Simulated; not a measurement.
The numbers below are computed, except where a source is named.
Q: Ionisation of the uranium ion U+, [Rn] 5f3 7s2, to [Rn] 5f4 as the strength of local exchange is varied. Code: a radial shooting solver on a logarithmic mesh with Libxc functionals. Model: scalar-relativistic Kohn-Sham, Slater X-alpha exchange (alpha = 2/3 is LDA exchange), no correlation, spin-polarised, spherical densities, finite nucleus; open shells are filled with parallel spins first (spin-orbit coupling, left out, can overturn this in heavy ions); Fermi nuclear charge, rms radius 5.8571 fm.

alpha  E(U+) (hartree)  exchange (hartree)  IE (eV)  -e of the level emptied (eV)  <r> of it (bohr)
0.667      -27937.8614           -448.1025   11.038                    8.967 (7s)             3.777
0.692      -27954.7955           -465.1827   10.845                    9.118 (7s)             3.758
0.812      -28036.2241           -547.4521    9.833                    9.863 (7s)             3.668
0.978      -28149.2604           -662.0318    8.214                   10.948 (7s)             3.548
x          -28056.6185           -568.0928    9.558                   10.054 (7s)             3.645

Which alpha was used in the last row?

A: alpha = 0.842. NIST Atomic Spectra Database: 11.6 +/- 0.4 eV (measured). The central value is not met in this range of alpha. Open shells are spherical and high-spin; term and fine-structure splittings are not resolved. Spin-orbit splitting is averaged out at the scalar-relativistic level.

Run times: 10 timed runs behind this took 0.39 to 0.43 s of wall time each (median 0.4 s), on one thread (processor not recorded).
